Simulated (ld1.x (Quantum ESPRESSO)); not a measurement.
**indium (In): RRKJ pseudisation with PBE, scalar-relativistic reference atom.**

ld1.x (Quantum ESPRESSO) 7.5 input, shortened:

```
&input
   title='In', zed=49., rel=1, dft='PBE', iswitch=3,
   config='[Kr] 4d10 5s2 5p1'
 /
 &inputp
   pseudotype=2, tm=.false., rho0=0.01, lloc=0,
   nlcc=.true., rcore=0.55
 /
3
5P  2  1   1.00   0.00  2.45  2.45  0.0
4D  3  2  10.00   0.00  1.15  1.15  0.0
5S  1  0   2.00   0.00  2.35  2.35  0.0
 &test
   configts(1)='4d10 5s2 5p1'
 /
```

All-electron outer shells of the reference configuration (PBE, scalar-relativistic, ld1.x):

```tsv
shell	level (eV)	outermost node (bohr)	outermost maximum (bohr)
4s	-119.66	0.41	0.77
4p	-78.13	0.42	0.82
4d	-18.62	0.40	0.94
5s	-8.21	1.02	2.16
5p	-2.52	1.14	2.85
```

(1) Does the generator finish with these settings?

Results:

(1) No. ld1.x (Quantum ESPRESSO) 7.5 stopped with "compute_phi: phi has nodes before r_c": the RRKJ expansion in Bessel functions gave a pseudo-wave with a node inside its radius. Before that it printed "This function has    1 nodes for 0 < r <    2.480".

The calculation behind this lasted 0.09 s of wall time on one thread (processor not recorded).
